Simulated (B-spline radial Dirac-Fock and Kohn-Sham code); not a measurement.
## Compton profile of Np⁺

System: Np⁺, configuration 1s2 2s2 2p6 3s2 3p6 3d10 4s2 4p6 4d10 4f14 5s2 5p6 5d10 5f2 6s2 6p6 6d3 7s1 (an excited configuration).

These are calculated numbers from a radial B-spline solver; the model is the impulse approximation on relativistic Hartree-Fock (Dirac-Fock) wave functions, averaged over the configuration. pz is in atomic units of momentum; subshell profiles are per electron, for a selection of subshells; open shells are spread over both j values by their weights.

| pz | J total | J 4p3/2 | J 5f7/2 | J 6d3/2 | J 7s1/2 |
| --- | --- | --- | --- | --- | --- |
| 0 | 12.12 | 0.0785 | 0.169 | 0.443 | 1.47 |
| 0.1 | 11.97 | 0.0785 | 0.169 | 0.443 | 1.33 |
| 0.14 | 11.83 | 0.0785 | 0.169 | 0.443 | 1.22 |
| 0.21 | 11.53 | 0.0785 | 0.169 | 0.443 | 0.960 |
| 0.3 | 11.10 | 0.0785 | 0.169 | 0.441 | 0.624 |
| 0.43 | 10.52 | 0.0785 | 0.169 | 0.432 | 0.273 |
| 0.62 | 9.766 | 0.0785 | 0.168 | 0.391 | 0.0977 |
| 0.9 | 8.515 | 0.0784 | 0.167 | 0.275 | 0.0833 |
| 1.3 | 6.789 | 0.0781 | 0.160 | 0.118 | 0.0382 |
| 1.9 | 5.383 | 0.0768 | 0.132 | 0.0220 | 0.00744 |
| 2.7 | 4.346 | 0.0725 | 0.0832 | 0.00764 | 0.00593 |
| 3.9 | 3.060 | 0.0598 | 0.0303 | 0.00552 | 0.00141 |
| 5.6 | 2.207 | 0.0353 | 0.00540 | 0.00110 | 0.000721 |
| 8.1 | 1.516 | 0.0111 | 0.00175 | 0.000515 | 0.000208 |
| 12 | 0.8115 | 0.00576 | 0.00133 | 0.000193 | 8.45e-05 |
| 17 | 0.4326 | 0.00366 | 0.000450 | 3.93e-05 | 2.54e-05 |
| 24 | 0.2125 | 0.000706 | 7.70e-05 | 3.28e-05 | 8.08e-06 |
| 35 | 0.08655 | 0.000383 | 5.59e-06 | 1.08e-05 | 3.92e-06 |
| 50 | 0.03337 | 0.000206 | < 1e-6 | 1.65e-06 | < 1e-6 |
| 72 | 0.01215 | 4.62e-05 | < 1e-6 | < 1e-6 | < 1e-6 |
| 100 | 0.004796 | 7.88e-06 | < 1e-6 | < 1e-6 | < 1e-6 |

J(0) = 12.12. The 6p3/2 subshell gives the largest part, 14 %.

Mean momentum ⟨p⟩ by subshell (a.u.): 1s1/2 114, 2s1/2 40.4, 2p1/2 52.3, 2p3/2 41.9, 3s1/2 20.0, 3p1/2 23.8, 3p3/2 20.6, 3d3/2 24.8, 3d5/2 23.8, 4s1/2 10.7, 4p1/2 12.0, 4p3/2 10.7, 4d3/2 12.1, 4d5/2 11.7, 4f5/2 12.8, 4f7/2 12.6, 5s1/2 5.35, 5p1/2 5.76, 5p3/2 5.16, 5d3/2 5.25, 5d5/2 5.08, 5f5/2 4.07, 5f7/2 3.99, 6s1/2 2.35, 6p1/2 2.39, 6p3/2 2.07, 6d3/2 1.61, 6d5/2 1.54, 7s1/2 0.781.
